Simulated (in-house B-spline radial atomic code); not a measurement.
**Ac V (Ac4+): [He] 2s2 (2p1/2)2 (2p3/2)3 3s2 3p6 3d10 4s2 4p6 4d10 4f14 5s2 5p6 5d10 6s2 6p6 (with a hole in an inner shell)**

All numbers are computed (Dirac-Hartree-Fock, average of the jj configuration; Fermi nucleus of rms radius 5.66974 fm) with a radial B-spline atomic code at the basis-set limit, not measured.

Z_r = [3n² - l(l+1)]/(2<r>); Z_e = n√(-2ε); the last column is Slater's effective charge. Values are occupation-weighted means over j. An effective charge above Z reflects the relativistic contraction of the inner shells.

```json
{"shell": "1s", "electrons": "2", "ε (eV)": "-107960", "<r> (bohr)": "0.01433", "Z_r": "104.70", "Z_e": "89.08", "Slater": "88.70"}
{"shell": "2s", "electrons": "2", "ε (eV)": "-20291", "<r> (bohr)": "0.05924", "Z_r": "101.28", "Z_e": "77.24", "Slater": "85.20"}
{"shell": "2p", "electrons": "5", "ε (eV)": "-17619", "<r> (bohr)": "0.05416", "Z_r": "92.33", "Z_e": "71.97", "Slater": "85.20"}
{"shell": "3s", "electrons": "2", "ε (eV)": "-5213.1", "<r> (bohr)": "0.1534", "Z_r": "88.03", "Z_e": "58.72", "Slater": "78.60"}
{"shell": "3p", "electrons": "6", "ε (eV)": "-4365.9", "<r> (bohr)": "0.1558", "Z_r": "80.25", "Z_e": "53.74", "Slater": "78.60"}
{"shell": "3d", "electrons": "10", "ε (eV)": "-3480.2", "<r> (bohr)": "0.1426", "Z_r": "73.64", "Z_e": "47.98", "Slater": "68.85"}
{"shell": "4s", "electrons": "2", "ε (eV)": "-1380.2", "<r> (bohr)": "0.334", "Z_r": "71.87", "Z_e": "40.29", "Slater": "62.25"}
{"shell": "4p", "electrons": "6", "ε (eV)": "-1092.8", "<r> (bohr)": "0.3551", "Z_r": "64.77", "Z_e": "35.85", "Slater": "62.25"}
{"shell": "4d", "electrons": "10", "ε (eV)": "-753.89", "<r> (bohr)": "0.3699", "Z_r": "56.78", "Z_e": "29.78", "Slater": "50.85"}
{"shell": "4f", "electrons": "14", "ε (eV)": "-398.81", "<r> (bohr)": "0.3692", "Z_r": "48.76", "Z_e": "21.66", "Slater": "39.45"}
{"shell": "5s", "electrons": "2", "ε (eV)": "-343.48", "<r> (bohr)": "0.7071", "Z_r": "53.03", "Z_e": "25.12", "Slater": "32.35"}
{"shell": "5p", "electrons": "6", "ε (eV)": "-251.36", "<r> (bohr)": "0.7856", "Z_r": "46.46", "Z_e": "21.49", "Slater": "32.35"}
{"shell": "5d", "electrons": "10", "ε (eV)": "-137.17", "<r> (bohr)": "0.9288", "Z_r": "37.15", "Z_e": "15.88", "Slater": "18.85"}
{"shell": "6s", "electrons": "2", "ε (eV)": "-87.328", "<r> (bohr)": "1.554", "Z_r": "34.76", "Z_e": "15.20", "Slater": "12.25"}
{"shell": "6p", "electrons": "6", "ε (eV)": "-60.995", "<r> (bohr)": "1.814", "Z_r": "29.22", "Z_e": "12.70", "Slater": "12.25"}
```

The least bound orbital is 6p3/2 at -58.06 eV, and it is also the most diffuse (<r> = 1.872 bohr). The part-filled 2p shell lies below the filled 6p shell in orbital energy.

For the 1s electron the small component carries 11.8 % of the norm, the zero-frequency Breit interaction raises the level by 446.9 eV, self-energy by 306.5 eV, and vacuum polarisation lowers it by 72.89 eV.

Timing: the run behind this took 1.6 s on one thread (processor not recorded).
